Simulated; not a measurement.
# A ladder of methods for CH2NOSn (SMILES O=C=[N][SnH2])

CH2NOSn has 6 atoms, charge 0, and is taken as a doublet. SMILES: `O=C=[N][SnH2]`. Geometry: optimised at PBE0/def2-SVP.

```
atom    x (Å)    y (Å)    z (Å)
   O   1.6970  -2.1138   1.2060
   C   1.0782  -1.2369   0.7351
   N   0.4807  -0.3060   0.2632
  Sn  -1.1165   0.5600  -0.6665
   H  -0.4221   1.3049  -2.0634
   H  -1.6752   1.7278   0.4794
```

Quantity: the dissociation energy of the C2–O1 bond into doublet CH2NSn and triplet O (shapes relaxed at PBE0/def2-SVP, no zero-point term), in eV. The values are calculated.

```
                              level                    kind  program  value (eV)  less CCSD(T)/def2-SVP  CPU time (all runs)
      UHF/def2-SVP (core potential)            Hartree–Fock  unnamed        3.51                  -2.00                2.5 s
   USVWN5/def2-SVP (core potential)                     LDA  unnamed        8.05                  +2.54                2.8 s
     UPBE/def2-SVP (core potential)                     GGA  unnamed        6.82                  +1.31                5.4 s
 U-r2SCAN/def2-SVP (core potential)                meta-GGA  unnamed        6.43                  +0.92                 13 s
   UB3LYP/def2-SVP (core potential)           global hybrid  unnamed        6.17                  +0.66                6.9 s
U-wB97M-V/def2-SVP (core potential)  range-separated hybrid  unnamed        6.11                  +0.60                 30 s
  UB2PLYP/def2-SVP (core potential)           double hybrid  unnamed        6.03                  +0.52                8.3 s
  RPA@PBE/def2-SVP (core potential)                     RPA  unnamed        5.12                  -0.39                 12 s
 UCCSD(T)/def2-SVP (core potential)   coupled cluster or CI  unnamed        5.51                   0.00                 37 s
```

Differences are taken from UCCSD(T)/def2-SVP (core potential) for orientation; it has basis-set and higher-order errors of its own. Spin-orbit coupling, which can split open shells on such heavy atoms by tenths of an eV, is left out. The values span 3.51 to 8.05 eV. Hartree–Fock misses the correlation of the electron pair that is broken and comes out low. Measured bond enthalpies also hold zero-point and thermal terms, a few tenths of an eV less. In the correlated wave-function rows the outer d shell of Sn is correlated, in sets not made for it. Times are those of the runs behind each value, whatever else they computed, on shared processors of several kinds: orders of magnitude only.

Timing: 27 timed runs behind this took 0.06 to 27 s of wall time each (median 2.2 s), on one thread of Arm Neoverse V1. Launch command of the longest: `dft run run.yaml --threads 1 --pin off --max-ram 3480MiB --events-out events.jsonl --progress --plain --runs-dir runs`. The hosts were shared, so the times are rough. The program was a development build.
